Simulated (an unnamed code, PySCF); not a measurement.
In(Cl)2(Me)(SH2) (CH5Cl2InS), SMILES S.[Cl][In]([Cl])[CH3] (of its parts, which are bonded in the computed structure), neutral, multiplicity 1. Atoms are numbered in the order given.

```xyz
10

In     0.0480     0.1904    -0.4707
Cl     0.4645     1.8212     1.2077
Cl     0.9865    -1.9263     0.1724
C     -0.4358     0.6458    -2.5250
H      0.4584     1.0512    -3.0181
H     -1.2402     1.3937    -2.5450
H     -0.7552    -0.2732    -3.0350
S     -2.4361    -0.7648     0.6129
H     -2.7311    -1.5433    -0.4556
H     -1.6238    -1.7124     1.1459
```
Charge 0, spin multiplicity 1.

Coordinates come from a B3LYP-D3(BJ)/def2-SVP optimisation. The structure was generated by enumeration; whether it is a known compound was not checked. The def2 effective core potentials stand for the cores of In; spin–orbit coupling is left out.

Two levels are set side by side: PBE-D3(BJ)/def2-SVP (unnamed code) and B3LYP-D3(BJ)/def2-SVP (unnamed code). Each level has its own optimised geometry; the coordinates shown are those of the second. Frequencies come from the Hessian of PySCF at each geometry. Differences are taken from unrounded values.

```json
[
 {"quantity": "mean bond length (Å)", "B3LYP-D3(BJ)": "1.758", "PBE-D3(BJ)": "1.763", "PBE-D3(BJ) minus B3LYP-D3(BJ)": "0.005"},
 {"quantity": "bond In1–Cl2 (Å)", "B3LYP-D3(BJ)": "2.377", "PBE-D3(BJ)": "2.379", "PBE-D3(BJ) minus B3LYP-D3(BJ)": "0.002"},
 {"quantity": "bond In1–Cl3 (Å)", "B3LYP-D3(BJ)": "2.403", "PBE-D3(BJ)": "2.422", "PBE-D3(BJ) minus B3LYP-D3(BJ)": "0.019"},
 {"quantity": "bond In1–C4 (Å)", "B3LYP-D3(BJ)": "2.159", "PBE-D3(BJ)": "2.160", "PBE-D3(BJ) minus B3LYP-D3(BJ)": "0.001"},
 {"quantity": "bond In1–S8 (Å)", "B3LYP-D3(BJ)": "2.874", "PBE-D3(BJ)": "2.851", "PBE-D3(BJ) minus B3LYP-D3(BJ)": "-0.023"},
 {"quantity": "bond C4–H5 (Å)", "B3LYP-D3(BJ)": "1.099", "PBE-D3(BJ)": "1.106", "PBE-D3(BJ) minus B3LYP-D3(BJ)": "0.007"},
 {"quantity": "bond C4–H6 (Å)", "B3LYP-D3(BJ)": "1.099", "PBE-D3(BJ)": "1.106", "PBE-D3(BJ) minus B3LYP-D3(BJ)": "0.007"},
 {"quantity": "bond C4–H7 (Å)", "B3LYP-D3(BJ)": "1.098", "PBE-D3(BJ)": "1.106", "PBE-D3(BJ) minus B3LYP-D3(BJ)": "0.007"},
 {"quantity": "bond S8–H9 (Å)", "B3LYP-D3(BJ)": "1.355", "PBE-D3(BJ)": "1.364", "PBE-D3(BJ) minus B3LYP-D3(BJ)": "0.009"},
 {"quantity": "bond S8–H10 (Å)", "B3LYP-D3(BJ)": "1.357", "PBE-D3(BJ)": "1.376", "PBE-D3(BJ) minus B3LYP-D3(BJ)": "0.019"},
 {"quantity": "highest harmonic wavenumber (cm⁻¹)", "B3LYP-D3(BJ)": "3170", "PBE-D3(BJ)": "3123", "PBE-D3(BJ) minus B3LYP-D3(BJ)": "-47"},
 {"quantity": "mean harmonic wavenumber (cm⁻¹)", "B3LYP-D3(BJ)": "1008", "PBE-D3(BJ)": "984", "PBE-D3(BJ) minus B3LYP-D3(BJ)": "-23"},
 {"quantity": "zero-point energy (kcal/mol)", "B3LYP-D3(BJ)": "34.57", "PBE-D3(BJ)": "33.77", "PBE-D3(BJ) minus B3LYP-D3(BJ)": "-0.80"}
]
```

GGA bonds tend to be longer and softer than those of functionals with exact exchange. Differences between two approximate levels are no errors against the true value.
